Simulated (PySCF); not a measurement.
An unknown is described by computed data only.

Formula: C8H5N3.

| Quantity | Value |
| --- | --- |
| 1H NMR | chemical shifts (computed TMS as zero) by class: 6.50 (1 H), 6.40 (1 H), 6.12 (1 H), 3.50 (2 H) ppm [GIAO PBE0/pcSseg-1] |
| Dipole | 3.91 D [PBE0/pcSseg-1] |
| Rotational structure | rotational constants A, B, C: 1.285, 1.009, 0.679 GHz [GFN2-xTB] |
| NMR, other nuclei | isotropic shieldings of nuclei other than C and H, by class: -83 (1 N), -70 (1 N), -56 (1 N) ppm [GIAO PBE0/pcSseg-1] |
| 13C NMR | chemical shifts (computed TMS as zero) by class: 145.0 (1 C), 139.4 (1 C), 124.2 (1 C), 123.1 (1 C), 121.7 (1 C), 121.5 (1 C), 119.3 (1 C), 45.2 (1 C) ppm [GIAO PBE0/pcSseg-1] |

Gas-phase values; electronic properties from PySCF, density fitting. Levels stand in brackets. One conformer (not necessarily the lowest) at the GFN2-xTB geometry, without solvent, vibrations or thermal averaging. NMR values are class means; diastereotopic atoms form classes of their own.

Question: Give a SMILES that accounts for the data.

Answer: Numbering: `[CH2:1]=[C:2]([C:3]#[N:4])[CH2:5]/[C:6]([C:7]#[N:8])=[CH:9]\[C:10]#[N:11]`. Its formula, C8H5N3, gives 8 degrees of unsaturation: 0 rings and 8 π bonds in the structure found. 8 carbons fall into 8 classes; from least to most shielded: terminal =CH2 carbon [C1] (145.0 ppm), fully substituted alkene carbon [C6] (139.4 ppm), fully substituted alkene carbon [C2] (124.2 ppm), alkene CH carbon [C9] (123.1 ppm), nitrile carbon [C7] (121.7 ppm), nitrile carbon [C3] (121.5 ppm), nitrile carbon [C10] (119.3 ppm), allylic carbon [C5] (45.2 ppm). Hydrogen classes from least to most shielded: 1 H on a terminal =CH2 carbon, C1 (6.50 ppm), 1 H on a terminal =CH2 carbon, C1 (6.40 ppm), 1 H on an alkene CH carbon, C9 (6.12 ppm), 2 H on an allylic carbon, C5 (3.50 ppm, a mean of values up to 1.0 ppm apart in this geometry). The other shieldings belong to: -83 ppm, nitrile nitrogen [N11]; -70 ppm, nitrile nitrogen [N8]; -56 ppm, nitrile nitrogen [N4]. The optimised geometry has point group C1 and is an asymmetric top. Structure: `C=C(C#N)C/C(C#N)=C\C#N`. Computed isomers that give other values at the same levels: `C#Cc1cccc2cnnn12` (13C chemical shifts (computed TMS as zero) by class: 141.0 (1 C), 130.5 (1 C), 128.2 (1 C), 127.2 (1 C), 124.3 (1 C), 123.4 (1 C), 100.8 (1 C), 80.2 (1 C) ppm). The assignments are read from this structure; whether some other isomer fits the data as well wasn't checked.

The values belong to the conformer `[CH2:1]=[C:2]([C:3]#[N:4])[CH2:5]/[C:6]([C:7]#[N:8])=[CH:9]\[C:10]#[N:11]`: C1–C2–C5–C6 110°, C2–C5–C6–C7 -66°.

Run times: of two timed runs behind this (PBE0/pcSseg-1 NMR shielding; inputs of 16 atoms), the shorter needed 31 s of wall time and the longer 67 s, on one thread (processor not recorded).
